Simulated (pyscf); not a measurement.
## Concerted two-bond exchange: H₃Si–AsH–Ga (SMILES [SiH3][AsH][Ga]) [singlet] → H₃Si–As=GaH (SMILES [SiH3][As]=[GaH])

Gas phase, singlet surface, charge 0. Bonds broken: As1–H3, H4–Si5. Bonds formed: Ga2–H4, H3–Si5. Structures and frequencies: ωB97X-D3(BJ)/def2-SVP in PySCF. Correlated levels are frozen-core, on RHF or UHF. ΔMP2 is the change of the MP2 total energy from the triple- to the quadruple-zeta basis.

Transition state (Å):

```xyz
7

As     1.9124    -0.3117     0.1237
Ga     0.0505    -1.0552    -1.3934
H      0.4452     0.8865    -0.5462
H     -1.3599    -0.4963    -0.7282
Si     0.2051     0.8269     1.0445
H      0.2198     2.3014     1.2537
H     -0.8896     0.2025     1.8291
```

One imaginary mode, 904i cm⁻¹; descent along it reached the two sides named.

```
bond    change  reactant side (Å)  saddle  product side
------  ------  -----------------  ------  ------------
As1–H3  breaks              1.532   2.009           3.2
H4–Si5  breaks              1.515     2.7           4.0
Ga2–H4   forms                2.7   1.656         1.551
H3–Si5   forms                2.8   1.610         1.517
```

Electronic energies relative to the reactant's lowest minimum found (kJ/mol):

```json
[
 {"level": "ωB97X-D3(BJ)/def2-TZVP", "barrier": "292.6", "reaction energy": "+36.2", "reverse barrier": "256.4"},
 {"level": "PBE/def2-TZVP", "barrier": "221.9", "reaction energy": "+25.7", "reverse barrier": "196.2"},
 {"level": "r²SCAN/def2-TZVP", "barrier": "235.7", "reaction energy": "+13.7", "reverse barrier": "222.0"},
 {"level": "B3LYP-D3(BJ)/def2-TZVP", "barrier": "258.8", "reaction energy": "+42.5", "reverse barrier": "216.3"},
 {"level": "PBE0-D3(BJ)/def2-TZVP", "barrier": "250.2", "reaction energy": "+27.9", "reverse barrier": "222.3"},
 {"level": "M06-2X/def2-TZVP", "barrier": "262.7", "reaction energy": "+24.1", "reverse barrier": "238.6"},
 {"level": "ωB97M-D3(BJ)/def2-TZVP", "barrier": "275.0", "reaction energy": "+39.7", "reverse barrier": "235.4"},
 {"level": "HF/def2-TZVP", "barrier": "332.8", "reaction energy": "+36.8", "reverse barrier": "296.1"},
 {"level": "MP2/def2-QZVPP", "barrier": "263.0", "reaction energy": "+10.3", "reverse barrier": "252.8"},
 {"level": "CCSD/def2-TZVPP", "barrier": "273.5", "reaction energy": "+24.6", "reverse barrier": "248.9"},
 {"level": "CCSD(T)/def2-TZVPP", "barrier": "253.7", "reaction energy": "+18.9", "reverse barrier": "234.9"},
 {"level": "CCSD(T)/def2-TZVPP + ΔMP2(QZVPP)", "barrier": "254.1", "reaction energy": "+23.6", "reverse barrier": "230.4"}
]
```

With CCSD(T)/def2-TZVPP + ΔMP2(QZVPP) energies and thermal terms (ideal gas, 1 atm, RRHO with modes under 100 cm⁻¹ raised to 100, one conformer, R ln 2 for chiral ones without a mode under 150 cm⁻¹), in kJ/mol:

```tsv
T (K)	ΔH‡	ΔG‡	ΔH	ΔG
298	244.5	246.2	+22.3	+24.0
600	243.0	248.5	+22.3	+25.7
900	241.6	251.6	+22.5	+27.4
1200	240.0	255.2	+22.7	+29.0
```

The reactant is chiral at As but has modes under 150 cm⁻¹, so it got no R ln 2, while the saddle did. This makes both ΔG‡ and ΔG too low by RT ln 2.

In H₃Si–As=GaH a narrow Si–As–Ga angle brings Ga and Si close together, without a normal bond between them. This is the saddle that the search found; another between the same sides may lie lower. The saddle's energies are from a restricted solution that is unstable towards spin polarisation (both minima are stable), so biradical character is likely there and the barriers are less safe than the reaction energies. The CCSD(T) − MP2 part came from the unnamed code, without density fitting, on the same reference. The frozen core leaves the outer d or s,p core shells of the metals and heavy elements correlated in the MP2 and CC values, and def2-TZVPP describes them poorly, which can shift differences by a few kcal/mol. Elements up to Kr have no core potential and no relativistic terms here.
